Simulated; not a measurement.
**Question.** Predict a relaxed structure of trans-Cr(phosphinine)2(CO)4 (C14H10CrO4P2), charge 0, singlet, at PBE-D4/def2-SVP.

**Answer.** 
Cartesian coordinates in Å:
```
C -3.396 1.100 -0.549
C -4.405 1.664 -1.338
C -4.208 2.145 -2.644
C -2.958 2.100 -3.286
C -1.796 1.580 -2.704
C 1.868 -1.352 2.782
C 3.015 -1.926 3.343
C 4.193 -2.196 2.625
C 4.327 -1.909 1.255
C 3.320 -1.331 0.474
C 1.057 0.190 -1.529
C -1.040 -0.132 1.550
C -0.538 -1.698 -0.543
C 0.552 1.746 0.558
Cr 0.006 0.023 0.009
O 1.713 0.297 -2.487
O -1.693 -0.226 2.512
O -0.872 -2.757 -0.884
O 0.889 2.806 0.893
P -1.753 0.921 -1.095
P 1.760 -0.893 1.107
H -3.631 0.749 0.468
H -5.417 1.735 -0.904
H -5.065 2.572 -3.185
H -2.885 2.499 -4.312
H -0.853 1.580 -3.274
H 0.984 -1.171 3.413
H 2.990 -2.180 4.417
H 5.044 -2.650 3.155
H 5.285 -2.151 0.764
H 3.504 -1.133 -0.593
```
Point group D2 (tolerance 0.1 Å). The metal has 6 neighbours: C 1.87 Å, C 1.87 Å, C 1.89 Å, C 1.89 Å, P 2.26 Å, P 2.26 Å. This is one stationary point.

The restricted singlet is unstable towards broken spin symmetry in Hartree–Fock (as tested in another run); at PBE-D4/def2-SVP this wasn't settled. Another isomer (singlet) lies 0.07 eV lower at PBE0-D4/def2-TZVP; other spin states weren't run for this one.

Cost: the PBE-D4/def2-SVP relaxation behind this (31 atoms in its input) took 23 s of wall time on one NVIDIA H100 GPU, with 2 threads of AMD EPYC 7R13. Command: `dft run in.yaml --threads 2 --pin off --events-out ev --progress --plain --max-ram 22528MiB --backend cuda --devices 0, --max-vram 18GiB`. The host and GPU were shared, and the program was a development build.
